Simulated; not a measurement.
Basis sets compared for OsCp(CO)2(CH2Ph) (C14H12O2Os). Charge 0, multiplicity 1. Geometry PBE-D4/def2-SVP. The program on 2 threads of AMD EPYC 7R13 on a shared host and a share (18 GiB) of an NVIDIA H100 80GB HBM3; times are rough, and most runs start from earlier orbitals.

```tsv
atom	x (Å)	y (Å)	z (Å)
C1	-2.3379	1.3453	2.5496
C2	-2.3063	2.4171	1.6040
C3	-0.9418	2.8882	1.5040
C4	-0.1474	2.0980	2.3952
C5	-0.9933	1.1423	3.0438
C6	-1.4081	0.8618	-1.0627
C7	-1.4695	-1.1348	0.6966
C8	1.0528	0.2046	0.2866
C9	1.2861	-0.7634	-0.8282
C10	1.3580	-2.1539	-0.5866
C11	1.5542	-3.0637	-1.6344
C12	1.6873	-2.6052	-2.9549
C13	1.6274	-1.2261	-3.2122
C14	1.4309	-0.3192	-2.1619
O15	-1.6909	1.0345	-2.1831
O16	-1.7923	-2.2575	0.7186
Os17	-1.0209	0.6822	0.7607
H18	-3.2284	0.7869	2.8613
H19	-3.1684	2.8252	1.0636
H20	-0.5861	3.7188	0.8838
H21	0.9358	2.1926	2.5388
H22	-0.6833	0.4119	3.7998
H23	1.4863	-0.1848	1.2306
H24	1.5335	1.1774	0.0555
H25	1.2542	-2.5258	0.4453
H26	1.6056	-4.1421	-1.4174
H27	1.8406	-3.3187	-3.7787
H28	1.7369	-0.8520	-4.2420
H29	1.3847	0.7606	-2.3758
```

In the def2 sets Os takes a core potential; there is no spin–orbit coupling. Single mean-field runs in def2-TZVP are fitted with def2-universal-jkfit. The restricted singlet is unstable towards broken spin symmetry in Hartree–Fock (as tested in another run); at PBE-D4/def2-SVP, PBE-D4/def2-TZVP, PBE0-D4/def2-SVP, PBE0-D4/def2-TZVP this wasn't settled. No other spin state of charge 0 was run. Another isomer (singlet) lies 0.16 eV lower at PBE0-D4/def2-TZVP; other spin states weren't run for this one.

Binding counts from free atoms (C triplet, O triplet, Os quintet, H doublet) in the same basis, without a counterpoise term.

```tsv
level	functions	energy (Eh)	HOMO (eV)	LUMO (eV)	binding per atom (eV)	wall time
PBE-D4/def2-SVP	316	-780.7005	-5.14	-1.63	5.43	15 s
PBE0-D4/def2-SVP	316	-780.6660	-6.06	-0.71	5.27	14 s
```

(1) Estimate the rows for PBE-D4/def2-TZVP (with forces), PBE0-D4/def2-TZVP.

Answers

(1) 
```csv
level,functions,energy (Eh),HOMO (eV),LUMO (eV),binding per atom (eV),wall time
PBE-D4/def2-TZVP (with forces),608,-781.4686,-5.20,-1.72,5.37,14 s
PBE0-D4/def2-TZVP,608,-781.4307,-6.07,-0.76,5.22,12 s
```
